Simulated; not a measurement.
Reaction (redistribution): `[SiH3][CH2][ZnH]` + `C[O][Ga]([NH2])[Cl]` → `[NH2][Ga]([Cl])[O][SiH3]` + `C[CH2][ZnH]`

Isolated molecules relaxed with PBE0-D4/def2-TZVP; ΔE leaves out vibrations. CBS: MP2 limit from def2 TZ/QZ plus the TZ coupled-cluster correction, frozen cores. For Ga outer-core shells are correlated without core-valence functions, which leaves a few kJ/mol of doubt a bond. Scalar relativity is left out up to krypton. Each species was taken in one conformer, which may not be the lowest.

```
             level  ΔE (kcal/mol)
   CCSD/def2-TZVPP          -31.6
CCSD(T)/def2-TZVPP          -30.9
```

Q: What does CCSD(T)/CBS give? (Best estimate.)

A: the program gave: -31.2 kcal/mol. The listed levels differ from it by -0.4, 0.3 kcal/mol.

Largest T1 diagnostic among the species: 0.014.

In def2-TZVPP, CCSD(T) changes the Hartree–Fock value by +3.0 kcal/mol (the triples alone add +0.6 kcal/mol) and MP2 by +1.7 kcal/mol. From PBE to PBE0 (25 % exact exchange), in def2-TZVPP and without D4, ΔE moves by −1.5 kcal/mol.

CCSD(T)/CBS has its own doubt, a few kJ/mol and more with outer-core shells, so smaller differences from it don't rank the levels.

Wall times of runs on species here: PBE0-D4/def2-TZVP vibrational analysis (3 runs), 62 to 71 s each. They ran on 2 to 4 threads of Arm Neoverse V2 or Intel Xeon Platinum 8488C (where recorded), plus one NVIDIA H100 GPU for one of the runs. Some shared hosts and GPUs; development build.
